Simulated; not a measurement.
Q: Po XLIII, configuration [Kr] 4d6. All-electron calculation, Dirac Kohn-Sham, PBEsol, spin-unpolarised, spherical densities, point nucleus; open shells are shared between the two j in proportion to 2j + 1. Program: a radial shooting solver on a logarithmic mesh with Libxc functionals. Some entries of the table are withheld. Estimate them.

orbital,occ.,eigenvalue (hartree),r(max) (bohr)
1s1/2,2,-3491.167,(1)
2s1/2,2,-687.3679,0.05547
2p1/2,2,(2),0.04041
2p3/2,4,(3),0.04836
3s1/2,2,-218.7701,0.1556
3p1/2,2,-208.1343,0.1447
3p3/2,4,-187.4425,0.1604
3d3/2,4,-170.3635,0.1242
3d5/2,6,-165.9784,0.1285
4s1/2,2,-96.42679,0.3349
4p1/2,2,-91.75959,(4)
4p3/2,4,-85.34679,(5)
4d3/2,2.4,-77.97087,(6)
4d5/2,3.6,-76.63595,(7)

A: 
(1) 1s1/2 r(max) (bohr): 0.009471
(2) 2p1/2 eigenvalue (hartree): -663.4046
(3) 2p3/2 eigenvalue (hartree): -573.1542
(4) 4p1/2 r(max) (bohr): 0.3301
(5) 4p3/2 r(max) (bohr): 0.3561
(6) 4d3/2 r(max) (bohr): 0.3396
(7) 4d5/2 r(max) (bohr): 0.3468

The calculation behind this took 0.15 s of wall time on one thread (processor not recorded).
